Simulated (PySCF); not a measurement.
Magnetic shielding above rings: a mixed set.

Definitions: NICS(0) = −σiso at the ring centroid; NICS(1) = −σiso and NICS(1)zz = −σzz at ±1 Å along the ring normal z. Level: GIAO PBE0/pcSseg-1 (PySCF, non-relativistic, gas phase) on the GFN2-xTB geometries, one conformer each. Atom numbers follow the mapped SMILES.

Problem. Order these rings by mean NICS(1)zz, lowest (most negative) first (ppm).
A. ring C6–C7–C8–C9–O10 in `[CH3:1][CH2:2][CH2:3][P@@H+:4]([PH2:5])[c:6]1[cH:7][cH:8][cH:9][o:10]1` (charge +1)
B. ring C3–C4–P5–C8–C9 in `[CH3:1][O:2][C:3]1=[CH:4][P@H+:5]([CH2:6][PH2:7])[CH:8]=[C:9]1[CH3:10]` (charge +1)
C. ring C3–C4–C5–C7–S8–S9 in `[CH:1]#[C:2][C@@H:3]1[CH2:4][C@@H:5]([F:6])[CH2:7][S:8][S:9]1`
D. ring C3–C4–C5–C6–O7 in `[SiH3:1][SiH2:2][c:3]1[cH:4][cH:5][cH:6][o:7]1`
E. ring C6–C7–C8–C9–O10 in `[CH3:1][N:2]([CH3:3])[C:4](=[S:5])[c:6]1[cH:7][cH:8][cH:9][o:10]1`
F. ring C2–C3–C4–N5–C7–C8 in `[CH3:1][c:2]1[cH:3][cH:4][n+:5]([O-:6])[cH:7][c:8]1[CH2:9][SH:10]`
G. ring C3–P4–C5–P6–C7–C8 in `[CH3:1][S:2][c:3]1[p:4][cH:5][p:6][cH:7][c:8]1[CH3:9]`

Solution. D (-27.7), A (-26.2), E (-24.5), G (-23.3), F (-19.9), B (0.4), C (2.3).

```tsv
SMILES	ring	NICS(0)	NICS(1)	NICS(1)zz	HOMA	rms pucker (Å)	ring atoms with four or more neighbours
[SiH3][SiH2]c1ccco1	5-membered ring with O; formal bonds all aromatic	-11.8	-10.7	-27.7	0.46	0.00	0
CCC[P@@H+](P)c1ccco1	5-membered ring with O; formal bonds all aromatic	-11.7	-10.6	-26.2	0.54	0.00	0
CN(C)C(=S)c1ccco1	5-membered ring with O; formal bonds all aromatic	-11.0	-10.1	-24.5	0.49	0.00	0
CSc1pcpcc1C	6-membered ring with 2 P; formal bonds all aromatic	-6.5	-9.7	-23.3	0.88	0.00	0
Cc1cc[n+]([O-])cc1CS	6-membered ring with N; formal bonds all aromatic	-6.7	-8.6	-19.9	0.97	0.00	0
COC1=C[P@H+](CP)C=C1C	5-membered ring with P; formal bonds 2 double, 3 single	-1.9	-3.3	0.4	–	0.00	1
C#C[C@@H]1C[C@@H](F)CSS1	6-membered ring with 2 S; formal bonds all single	-5.0	-3.2	2.3	–	0.33	4
```

NICS(0) gives another order. The isotropic NICS(1) gives the same order. Over the 5 rings with a HOMA value its correlation coefficient with NICS(1)zz is 0.89. HOMA uses Krygowski's 1993 parameters; it is left out where a ring has a four-coordinate atom, a triple bond, no multiple bond or a kind of bond without parameters. NICS(1) and NICS(1)zz are means over the two faces.

Time and hardware: 7 timed runs behind this (PBE0/pcSseg-1 NMR shielding; inputs of 15 to 23 atoms) took 27 s to 2.4 min of wall time each (median 71 s), on one thread of various Arm Neoverse and Intel Xeon processors (where recorded). Some hosts were shared with other jobs.
